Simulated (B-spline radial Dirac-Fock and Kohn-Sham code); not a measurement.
**Bk⁺: photoemission with 1710 eV photons**

System: Bk⁺, configuration 1s2 2s2 2p6 3s2 3p6 3d10 4s2 4p6 4d10 4f14 5s2 5p6 5d10 5f8 6s2 6p6 7s2 (not the ground configuration).

Method: independent-particle photoionisation in a Dirac-Hartree-Slater potential with a Latter tail, all multipoles, thresholds from Dirac-Fock ΔSCF. Computed with a radial B-spline solver. The asymmetry parameter β is from the dipole term alone. Kinetic energies are from the vacuum level. Open shells are spread statistically over j, without multiplet splitting.

| subshell | electrons | binding (eV) | kinetic (eV) | σ (kb) | β |
| --- | --- | --- | --- | --- | --- |
| 4p1/2 | 2 | 1587.2 | 122.8 | 17.9 | -0.20 |
| 4p3/2 | 4 | 1273.4 | 436.6 | 99.9 | 0.64 |
| 4d3/2 | 4 | 978.4 | 731.6 | 143 | 0.54 |
| 4d5/2 | 6 | 921.8 | 788.2 | 218 | 0.90 |
| 4f5/2 | 6 | 531.6 | 1178.4 | 270 | 0.91 |
| 4f7/2 | 8 | 516.7 | 1193.3 | ? | ? |
| 5s | 2 | 423.9 | 1286.1 | 8.98 | 1.49 |
| 5p1/2 | 2 | 346.6 | 1363.4 | 7.97 | 1.30 |
| 5p3/2 | 4 | 269.0 | 1441.0 | 29.3 | 1.26 |
| 5d3/2 | 4 | 153.3 | 1556.7 | 31.8 | 1.05 |
| 5d5/2 | 6 | 141.6 | 1568.4 | 46.5 | 1.30 |
| 5f5/2 | 3.43 | 20.25 | 1689.8 | 14.7 | 1.09 |
| 5f7/2 | 4.57 | 18.67 | 1691.3 | 18.3 | 1.10 |
| 6s | 2 | 74.83 | 1635.2 | 2.05 | 1.54 |
| 6p1/2 | 2 | 49.40 | 1660.6 | 1.59 | 1.41 |
| 6p3/2 | 4 | 36.04 | 1674.0 | 4.85 | 1.33 |
| 7s | 2 | 12.07 | 1697.9 | 0.249 | 1.55 |

Question: What are σ and β for 4f7/2?

Answer: σ = 343 kb, the largest of all subshells and 27 % of the total, and β = 0.94.
